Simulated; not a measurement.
Reactions of C3H6FN, SMILES `CC(F)=CN`.

Program: an electronic-structure code. Geometries: PBE0-D4/def2-TZVP. ΔE: electronic, gas phase. CCSD(T)/CBS is the MP2 limit (def2-TZVPP, def2-QZVPP) plus CCSD(T) − MP2 in def2-TZVPP, frozen cores. This one scheme is used for every species, atoms too. Double bonds are as drawn, so ΔE can hold a change between cis and trans. DFT in def2-TZVPP. No spin–orbit coupling; open shells (•) take unrestricted orbitals. Spin–orbit coupling would lower the free atoms: a little for C, F. For Br outer-core shells are correlated without core-valence functions, so the limit isn't a true one: a few kJ/mol of doubt a bond, and 10 to 20 or more in all where bonds break to atoms. Scalar relativity is left out up to krypton. One conformer a species, not always the lowest.

| reaction | CCSD(T)/CBS(def2) (kJ/mol) |
| --- | --- |
| `C/C(F)=C/N` → `CC(=N)CF` | -8 |
| `C/C(F)=C/N` → `CC(F)C=N` | -1 |
| `C/C(F)=C/N` + H₂S → `C/C(S)=C/N` + H–F | -41 |
| `C/C(F)=C/N` → 3 C• + F• + 6 H• + N• | ? |
| `C/C(F)=C/N` → `C=C(F)NC` | ? |
| `C/C(F)=C/N` → `NC1(F)CC1` | 29 |
| `C/C(F)=C/N` + `C=C(O)Br` → `C=C(Br)OC` + `N/C=C\F` | 61 |
| `C/C(F)=C/N` → `NC/C=C\F` | 36 |
| `C/C(F)=C/N` + BH₃ → `B/C=C(/C)F` + NH₃ | -100 |
| `C/C(F)=C/N` → `C=C(N)CF` | ? |

Task: Fill in the missing values. (Estimate.)

Result: The calculation gave: `C/C(F)=C/N` → 3 C• + F• + 6 H• + N•: +4361.7 kJ/mol; `C/C(F)=C/N` → `C=C(F)NC`: +30.1 kJ/mol; `C/C(F)=C/N` → `C=C(N)CF`: +5.5 kJ/mol.

Largest T1 diagnostic: 0.012, for `N/C=C\F`.

Wall times of runs on species here (2 to 12 atoms): PBE0-D4/def2-TZVPP single point (16 runs), 0.15 to 3.5 s each; MP2/def2-QZVPP single point (12 runs), 11 to 29 s each; PBE0-D4/def2-TZVP relaxation (16 runs), 0.6 to 33 s each; CCSD(T)/def2-TZVPP single point (16 runs), 0.25 s to 3.4 min each. They ran on 2 to 4 threads of various AMD EPYC, Arm Neoverse and Intel Xeon processors (where recorded). Some hosts were shared with other jobs. The program was a development build.
